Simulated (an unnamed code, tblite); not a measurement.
Removing and adding an electron: diborane 1,2-di Me (C₂H₁₀B₂). Total charge 0; singlet. Geometry: B3LYP-D4/def2-SVP. The unnamed code, gas phase; energy differences of separate SCF runs; the oxidised species was run as a doublet alone; the reduced species was run as a doublet alone.

```xyz
14

B     0.9757   -0.2943    0.5608
C     1.6956    0.4786   -0.6168
H     1.6132   -0.8097    1.4463
H     0.1289   -1.2295    0.1267
B    -0.8170   -0.4697    0.6819
C    -1.8228    0.1341   -0.3792
H    -1.2193   -1.0870    1.6376
H     0.0359    0.4363    1.1633
H     2.3117    1.2988   -0.2094
H     1.0149    0.9073   -1.3679
H     2.3960   -0.1961   -1.1391
H    -2.5288    0.8219    0.1179
H    -2.4398   -0.6706   -0.8154
H    -1.3441    0.6798   -1.2065
```

The xTB rows come from tblite.

```tsv
level	−HOMO (eV)	vertical IE (eV)	−LUMO (eV)	vertical EA (eV)	HOMO–LUMO gap (eV)	IE − EA (eV)	remarks
GFN1-xTB	12.18	15.12	5.85	2.57	6.33	12.55	–
r2SCAN-D4/def2-TZVPD	7.71	–	0.97	-0.79	6.74	–	HOMO above zero (-1 doublet)
PBE0-D4/def2-TZVP	8.79	10.87	0.30	–	8.49	–	–
PBE0-D4/def2-TZVPD	8.79	–	0.32	-0.72	8.48	–	HOMO above zero (-1 doublet)
```

(1) Estimate the rows for GFN2-xTB, PBE-D4/def2-TZVP, PBE-D4/def2-TZVPD, r2SCAN-D4/def2-TZVP.

Answers

(1) 
| level | −HOMO (eV) | vertical IE (eV) | −LUMO (eV) | vertical EA (eV) | HOMO–LUMO gap (eV) | IE − EA (eV) | remarks |
| --- | --- | --- | --- | --- | --- | --- | --- |
| GFN2-xTB | 10.95 | 13.72 | 5.15 | 1.62 | 5.80 | 12.10 | – |
| PBE-D4/def2-TZVP | 7.40 | 10.41 | 1.31 | – | 6.09 | – | – |
| PBE-D4/def2-TZVPD | 7.41 | – | 1.32 | -0.60 | 6.08 | – | HOMO above zero (-1 doublet) |
| r2SCAN-D4/def2-TZVP | 7.71 | 10.57 | 0.96 | – | 6.75 | – | – |

   A HOMO above zero means that the electron is unbound at that level or that self-interaction error raises the level; the energy of removing that electron tells which. Raw xTB energy differences between charge states are shifted by several eV; the methods need an empirical correction for them. A negative affinity means that the extra electron isn't bound; its size then hangs on the basis.

Cost: timed runs behind this (inputs of 14 atoms), on Arm Neoverse V2. Of these: PBE0-D4/def2-TZVP single point in the unnamed code (2 runs), 1.4 to 2.8 s each on 4 threads; PBE-D4/def2-TZVPD single point in the unnamed code (2 runs), 1.9 to 8.5 s each on 4 threads; r2SCAN-D4/def2-TZVPD single point in the unnamed code (2 runs), 3.3 to 19 s each on 4 threads. The hosts were shared, so the times are rough. The unnamed code was a development build.
